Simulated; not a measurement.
HO₄Re, triplet, at a GFN2-xTB geometry (such geometries of metal compounds can be far from the true shape) (an excited state: perrhenic acid, with d0 Re(VII), has a closed-shell singlet ground state) (core potentials on Re).

Here is a job for the program.
Input:
```yaml
crystal:
  periodic: [false, false, false]
  atoms:
    - {symbol: Re, position_ang: [0.01596475, -0.01455193, -0.11213261]}
    - {symbol: O, position_ang: [1.13316379, 0.83995704, -0.98404227]}
    - {symbol: O, position_ang: [0.48841121, -0.31615502, 1.61161311]}
    - {symbol: O, position_ang: [-0.48108850, -1.36603858, -0.92758806]}
    - {symbol: O, position_ang: [-1.15039449, 0.86979573, 1.09360555]}
    - {symbol: H, position_ang: [-1.11809237, 0.87092139, 2.06123907]}
basis:
  gaussian:
    orbitals: def2-SV_P_.json
hamiltonian:
  xc: pbe
magnetization: {spin_polarized: true, initial_magnetization: 2}
```
The basis file holds def2-SV(P) in the JSON format of the Basis Set Exchange.

Predict the total energy from PBE/def2-SV(P).

-379.2735 Eh

What <S^2> does PBE/def2-SV(P) give?

2.004

Roughly what does it cost on one core?

very roughly 13 core-seconds.
